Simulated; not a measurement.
Values are calculated unless marked as measured or tabulated.
Q: The mean radii <r> (bohr) of the occupied orbitals of an atom or ion are listed with their occupations. Code: a radial shooting solver on a logarithmic mesh with Libxc functionals. Model: Dirac Kohn-Sham, BLYP, spin-unpolarised, spherical densities, finite nucleus; Fermi nuclear charge, rms radius of each element as measured or else 0.836 A^(1/3) + 0.57 fm.

orbital  occ.      <r>
1s1/2       2  0.01411
2s1/2       2  0.05847
2p1/2       2  0.04745
2p3/2       4  0.05741
3s1/2       2   0.1521
3p1/2       2   0.1430
3p3/2       4   0.1610
3d3/2       4   0.1390
3d5/2       6   0.1443
4s1/2       2   0.3317
4p1/2       2   0.3303
4p3/2       4   0.3664
4d3/2       4   0.3643
4d5/2       6   0.3753
4f5/2       6   0.3677
4f7/2       8   0.3732
5s1/2       2   0.6982
5p1/2       2   0.7286
5p3/2       4   0.8078
5d3/2       4   0.9138
5d5/2       6   0.9422
6s1/2       2    1.534
6p1/2       2    1.711
6p3/2       4    1.930
7s1/2       2    3.739
6d3/2       1    2.808

Name the element and its charge. Open shells, if any, fill j = l - 1/2 first.

A: Z = 90, thorium, charge +1: Th+ in [Rn] 6d1 7s2. The 1s radius gives Z: for a bare nucleus <r> = (2 gamma + 1)/(2Z) with gamma = sqrt(1 - (Z/c)^2), 0.01393 bohr for Z = 90, and screening makes it slightly larger (0.01411 here). The occupations add up to 89, and the charge is Z minus that.

Cost: the calculation behind this took 0.27 s of wall time on one thread (processor not recorded).
